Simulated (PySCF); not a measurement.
Compound: C2H8PSi2 (doublet state).
Z-matrix (Å and degrees, GFN2-xTB geometry), rows numbered from 1:
```
C 
C   1  1.3239
Si  2  1.8829  1  124.05
Si  3  2.3237  2  106.35  1   -77.05
P   4  2.2404  3  113.80  2   -34.46
H   1  1.0789  2  121.52  3    -2.45
H   1  1.0798  2  122.84  3   178.22
H   2  1.0835  1  118.32  3  -177.56
H   3  1.4693  2  109.64  1    40.34
H   3  1.4712  2  106.38  1   155.44
H   4  1.4816  3  114.55  2  -151.10
H   5  1.3835  4   95.49  3    59.51
H   5  1.3836  4   96.59  3   152.67
```

The hyperfine couplings belong to this conformer and change with its torsions.

The species is `C=C[SiH2][SiH]P` [radical].

Method: PySCF, UKS B3LYP, pcH-1 on C H P Si, non-relativistic, mean-field spin-orbit, GIAO. Geometry: GFN2-xTB, one conformer, isolated molecule. The geometry wasn't refined by DFT: couplings that depend on bond lengths, twists or pyramidal angles can differ widely from those at the functional's own minimum, by a factor of two or more for some ions and for spin on atoms past the first row. No stability test was run, so a lower SCF solution isn't excluded.

Principal values of hyperfine tensors in MHz (contact, dipolar and spin–orbit terms together), for some of the nuclei:

```json
{"atom": "Si4", "isotope": "29Si", "A1": "-535.26", "A2": "-301.74", "A3": "-299.93"}
{"atom": "H10", "isotope": "1H", "A1": "52.38", "A2": "54.22", "A3": "56.96"}
{"atom": "P5", "isotope": "31P", "A1": "-1.54", "A2": "8.94", "A3": "154.59"}
{"atom": "Si3", "isotope": "29Si", "A1": "-40.26", "A2": "-26.98", "A3": "-24.38"}
{"atom": "H11", "isotope": "1H", "A1": "14.13", "A2": "24.09", "A3": "29.70"}
{"atom": "H12", "isotope": "1H", "A1": "6.68", "A2": "9.72", "A3": "13.50"}
{"atom": "H9", "isotope": "1H", "A1": "4.30", "A2": "5.46", "A3": "10.33"}
{"atom": "C1", "isotope": "13C", "A1": "0.10", "A2": "0.61", "A3": "2.27"}
```

(1) Split each tensor into its isotropic and traceless parts, and turn a_iso into mT with g = 2.0051.

(2) What spin density at the nucleus of H10 lies behind its contact coupling (g_N = 5.58569)?

(3) H13 (1H, g_N = 5.58569) isn't in the table. Its spin density at the nucleus is 0.0101 bohr⁻³. What is its contact coupling?

(4) Name the largest traceless tensor T of the table and describe it.

(5) In a single crystal, with the field along each principal axis of the tensor of H10 in turn, what first-order splitting does this nucleus give (isotropic g, quadrupole terms neglected)?

Results:

(1) a_iso = (A1 + A2 + A3)/3, Ti = Ai − a_iso; 1 mT corresponds to 28.064 MHz. The tensors hold a spin–orbit part: the run splits a_iso into a_FC + a_SO, and T includes its anisotropic share.

| atom | a_iso (MHz) | a_FC | a_SO | a_iso (mT) | T1 | T2 | T3 |
| --- | --- | --- | --- | --- | --- | --- | --- |
| Si4 | -378.98 | -379.65 | 0.67 | -13.504 | -156.28 | 77.24 | 79.05 |
| H10 | 54.52 | 54.52 | 0.00 | 1.943 | -2.14 | -0.30 | 2.44 |
| P5 | 53.99 | 54.26 | -0.27 | 1.924 | -55.53 | -45.06 | 100.59 |
| Si3 | -30.54 | -30.58 | 0.04 | -1.088 | -9.72 | 3.56 | 6.16 |
| H11 | 22.64 | 22.60 | 0.04 | 0.807 | -8.51 | 1.45 | 7.06 |
| H12 | 9.97 | 9.95 | 0.02 | 0.355 | -3.29 | -0.24 | 3.53 |
| H9 | 6.69 | 6.70 | 0.00 | 0.239 | -2.40 | -1.23 | 3.63 |
| C1 | 1.00 | 1.00 | 0.00 | 0.035 | -0.89 | -0.38 | 1.27 |

(2) a_FC = (2μ0/3) gₑ μB g_N μN ρ(0)/(2S·h) = 800.24 MHz × g_N × ρ(0)/(2S), with ρ in bohr⁻³. With a_FC = 54.52 MHz and 2S = 1, ρ(0) = 0.0122 bohr⁻³. In magnitude that is 3.8 % of the 1/π = 0.318 of a free hydrogen atom.

(3) By the same relation, a_FC = 45.1 MHz. Its full tensor has the principal values 41.66, 44.54, 49.28 MHz.

(4) Si4: -156.3, 77.2, 79.0 MHz (the dipolar term alone has -155.7, 77.2, 78.5), axial, in the ratio +1:+1:−2, the form that spin in one p orbital centred on that nucleus gives (the nuclear moment is negative).

(5) 2 lines (I = 1/2), spaced by |A_i|/(g × 13.996): 1.87, 1.93, 2.03 mT along the axes of A1, A2 and A3.

On an Arm Neoverse N1 with one thread, no GPU, shared host, this took 96 s wall (with the writing of density and orbital grids) and 0.79 GiB of memory at its peak.
